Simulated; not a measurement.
Computed with an electronic-structure code on PBE0-D4/def2-TZVP structures; ΔE is electronic, products minus reactants. CCSD(T)/CBS adds triple-zeta CCSD(T) − MP2 to the extrapolated MP2 energy (def2 sets, frozen cores). DFT in def2-TZVPP. B3LYP here is the variant with VWN-RPA as its local correlation; programs differ in this. HSE06 is defined as in plane-wave codes. For Ge outer-core shells are correlated without core-valence functions, which leaves a few kJ/mol of doubt a bond. Scalar relativity is left out up to krypton. One conformer a species, not always the lowest.

Consider the ligand exchange at a Ge–S bond: `Cl[SiH2][S][GeH3]` + `NC(=O)S` → `O=C(S)[NH][GeH3]` + `S[SiH2]Cl`.

| level | ΔE (kcal/mol) | difference from CCSD(T)/CBS |
| --- | --- | --- |
| LDA (SPW92) | 5.9 | 0.7 |
| B3LYP-D4 | 5.5 | 0.3 |
| ωB97X-V | 4.9 | -0.3 |
| B2PLYP | 4.6 | -0.6 |
| PBE-QIDH | 5.9 | 0.7 |
| B3LYP | 5.1 | -0.1 |
| r2SCAN0 | 6.4 | 1.2 |
| HSE06 | 6.9 | 1.7 |
| BHLYP | 4.9 | -0.3 |
| CAM-B3LYP | 4.1 | -1.1 |
| MP2/def2-TZVPP | 4.5 | -0.7 |
| SCS-MP2/def2-TZVPP | 3.8 | -1.4 |
| CCSD/def2-TZVPP | 3.9 | -1.3 |
| HF/CBS(def2) | 4.3 | -0.9 |
| MP2/CBS(def2) | 5.8 | 0.6 |
| CCSD/CBS(def2) | 5.1 | -0.1 |
| CCSD(T)/CBS | 5.2 | 0 |

Problem. What do rigid-rotor, harmonic-oscillator terms from PBE0-D4/def2-TZVP frequencies (298.15 K, 1 bar) make of the CCSD(T)/CBS value? (Estimate.)

Solution. The calculation gave: ΔZPE = -1.6 kcal/mol, ΔH = +3.4 kcal/mol, ΔS = -17 J/(mol·K), ΔG = +4.6 kcal/mol. Modes under 50 cm⁻¹ make the entropy rough.

Largest T1 diagnostic among the species: 0.015.

At CCSD(T), def2-SVP lies −4.0 kcal/mol from the extrapolated value and def2-TZVPP −1.2 kcal/mol. Leaving LDA and LC-ωPBE aside and taking each functional with its dispersion term where it has one, the values, not all of them listed here, spread over 2.7 kcal/mol, from CAM-B3LYP-D4 to HSE06-D4. LDA lies −0.8 kcal/mol from PBE without D4.

CCSD(T)/CBS has its own doubt, a few kJ/mol and more with outer-core shells, so smaller differences from it don't rank the levels.

Wall-clock times of runs on species here (6 to 10 atoms): PBE0-D4/def2-TZVPP single point (4 runs), 1.9 to 4.1 s each; LC-wPBE/def2-TZVPP single point (2 runs), 1.8 to 4 s each; HSE06-D4/def2-TZVPP single point (2 runs), 2.1 to 3.7 s each; B3LYP-D4/def2-TZVPP single point (4 runs), 2.5 to 6.5 s each; PBE0-D4/def2-TZVP relaxation (4 runs), 18 to 62 s each; PBE0-D4/def2-TZVP vibrational analysis (4 runs), 44 s to 3.6 min each. They ran on 2 to 4 threads of Arm Neoverse V1 or Arm Neoverse V2 (where recorded). Some hosts were shared with other jobs. The program was a development build.
